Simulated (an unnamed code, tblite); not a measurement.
Forces on In3N4⁻ at its B3LYP-D4/def2-SVPD geometry. Charge -1, multiplicity 1.

In the def2 sets In takes a core potential; there is no spin–orbit coupling. The xTB rows come from tblite. The structure comes from a short search, and lower isomers may exist.

GFN1-xTB (tblite), largest force 0.24 eV/Å:

```xyz
7
positions Å, forces eV/Å
In   -0.637   -0.796   -2.461   -0.059   -0.073   -0.226
In   -1.907    0.314    1.833   -0.174    0.029    0.168
In    2.542    0.491    0.625    0.233    0.046    0.058
N     0.000   -0.002    0.001    0.000   -0.008    0.001
N     0.317    0.396    1.227    0.014    0.019    0.052
N     0.951   -0.157   -0.913    0.040   -0.005   -0.039
N    -1.267   -0.246   -0.311   -0.054   -0.009   -0.014
```

GFN2-xTB (tblite), largest force 1.23 eV/Å:

```
In 0.205 0.254 0.793
In 0.615 -0.103 -0.590
In -0.819 -0.160 -0.200
N 0.000 -0.006 0.000
N -0.294 -0.364 -1.138
N -0.883 0.149 0.847
N 1.175 0.231 0.288
```

r2SCAN-D4/def2-TZVPD (unnamed code), largest force 0.55 eV/Å:

```
In 0.131 0.162 0.508
In 0.394 -0.066 -0.378
In -0.524 -0.103 -0.128
N 0.000 -0.010 0.001
N 0.033 0.047 0.124
N 0.096 -0.010 -0.094
N -0.130 -0.019 -0.034
```

Wall-clock times with 7 atoms in the input: r2SCAN-D4/def2-TZVPD single point in the unnamed code, 12 s on 4 threads, on Arm Neoverse V2. The hosts were shared, so the times are rough. The unnamed code was a development build.
